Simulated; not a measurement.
Reaction (cleavage of the B–Si bond): `NC[SiH2]BF` + `BO` → `BOBF` + `NC[SiH3]`

Program: an electronic-structure code. Geometries: PBE0-D4/def2-TZVP. ΔE: electronic, gas phase. CCSD(T)/CBS adds triple-zeta CCSD(T) − MP2 to the extrapolated MP2 energy (def2 sets, frozen cores). This one scheme is used for every species. DFT in def2-TZVPP. B3LYP here is the variant with VWN-RPA as its local correlation; programs differ in this. Each species was taken in one conformer, which may not be the lowest.

Problem. Is it downhill or uphill in electronic energy at CCSD(T)/CBS, and by how much? (An estimate is asked.)

Solution. Computed: Downhill: ΔE = -36.7 kcal/mol.

Problem. What do these levels give: r2SCAN-D4, B3LYP-D4, ωB97X-V, B2PLYP, PBE, r2SCAN, PBE0, B3LYP, HF/def2-TZVPP, MP2/def2-TZVPP, HF/def2-QZVPP, CCSD/CBS(def2)? (Best estimate.)

Solution. The program gave: r2SCAN-D4 -36.3, B3LYP-D4 -36.8, ωB97X-V -36.1, B2PLYP -37.8, PBE -32.6, r2SCAN -36.4, PBE0 -34.8, B3LYP -37.1, HF/def2-TZVPP -42.7, MP2/def2-TZVPP -38.3, HF/def2-QZVPP -43.0, CCSD/CBS(def2) -37.4 kcal/mol.

Largest T1 diagnostic among the species: 0.014.

From PBE to PBE0 (25 % exact exchange), in def2-TZVPP and without D4, ΔE moves by −2.2 kcal/mol. In def2-TZVPP, CCSD(T) changes the Hartree–Fock value by +5.9 kcal/mol (the triples alone add +0.7 kcal/mol) and MP2 changes it by +4.4 kcal/mol.

Wall-clock times of runs on species here (5 to 12 atoms): PBE0-D4/def2-TZVPP single point (4 runs), 0.65 to 2.4 s each on 2 to 4 threads; PBE0-D4/def2-TZVP vibrational analysis (3 runs), 13 to 81 s each on 2 threads. They ran on various AMD EPYC and Arm Neoverse processors (where recorded). Some hosts were shared, so the times are rough. The program was a development build.
